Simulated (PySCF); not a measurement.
Several molecules and their computed UV-vis stick spectra, shuffled. Computed, not measured: PySCF, TDDFT CAM-B3LYP/def2-SVPD, vertical, gas phase, core orbitals frozen in the response. Geometries: PBE0-D3(BJ)/def2-SVP; one conformer of each isolated species. Triplets are in the Tamm–Dancoff approximation.

A. `C=CC(Cl)(Cl)Cl`
B. `CC#C[C@]1(F)CCOC1`
C. `BPBOC`
D. `C=C[C@H]1CCC(F)=CO1`
E. `C1[C@@H]2C[C@@H](F)[C@@H](C2)C1=O`

Lowest singlet levels (six at most, fewer where fewer were computed) with oscillator strengths:

1. 4.25 eV (f 0.000); 7.13 eV (f 0.022); 7.80 eV (f 0.075); 7.88 eV (f 0.015); 8.02 eV (f 0.010); 8.06 eV (f 0.003); T1 3.72 eV
2. 4.98 eV (f 0.305); 5.97 eV (f 0.017); 6.06 eV (f 0.097); 6.42 eV (f 0.005); 6.62 eV (f 0.038); 6.78 eV (f 0.037); T1 3.50 eV
3. 6.47 eV (f 0.002); 6.49 eV (f 0.001); 6.64 eV (f 0.138); 6.76 eV (f 0.023); 7.03 eV (f 0.086); 7.17 eV (f 0.003); T1 4.24 eV
4. 5.82 eV (f 0.028); 6.21 eV (f 0.005); 6.44 eV (f 0.062); 6.65 eV (f 0.124); 7.07 eV (f 0.006); 7.20 eV (f 0.009); T1 4.08 eV
5. 6.18 eV (f 0.000); 6.64 eV (f 0.001); 6.83 eV (f 0.000); 7.08 eV (f 0.012); 7.19 eV (f 0.006); 7.38 eV (f 0.016); T1 5.27 eV

Problem. Which spectrum belongs to which structure?

Solution. 1 = E, 2 = C, 3 = A, 4 = D, 5 = B.
- A: S1 at 6.47 eV, HOMO-1→LUMO+1 (41%), HOMO→LUMO+1 (34%); Löwdin shares by element: HOMO carbon 64% or more, chlorine 26% or more; LUMO carbon 46% or more, chlorine 28% or more (atoms not listed hold the other 25%); HOMO -9.70 and LUMO -0.06 eV.
- B: S1 at 6.18 eV, HOMO-1→LUMO+2 (41%), HOMO→LUMO+2 (18%), HOMO-1→LUMO+1 (15%); Löwdin shares by element: HOMO oxygen 41%, carbon 29% or more (atoms not listed hold the other 30%); LUMO carbon 50% or more, hydrogen 6% or more (atoms not listed hold the other 44%); HOMO -8.85 and LUMO 1.06 eV.
- C: S1 at 4.98 eV, HOMO→LUMO (94%); Löwdin shares by element: HOMO phosphorus 55%, boron 29%, oxygen 6%; LUMO boron 55%, phosphorus 20%, hydrogen 8% or more (atoms not listed hold the other 17%); HOMO -8.20 and LUMO -0.34 eV.
- D: S1 at 5.82 eV, HOMO→LUMO (94%); Löwdin shares by element: HOMO carbon 50% or more, oxygen 24%, fluorine 11% (atoms not listed hold the other 15%); LUMO carbon 61% or more, hydrogen 12% or more (atoms not listed hold the other 27%); HOMO -7.65 and LUMO 0.95 eV.
- E: S1 at 4.25 eV, HOMO→LUMO (96%); S1 has the pattern of n→π* at C=O; HOMO -8.75 and LUMO 0.33 eV.

Time and hardware: 5 timed runs behind this (TDDFT CAM-B3LYP/def2-SVPD; inputs of 9 to 18 atoms) took 56 s to 12 min of wall time each (median 2.1 min), on one thread of Arm Neoverse V1 (where recorded). Some hosts were shared with other jobs.
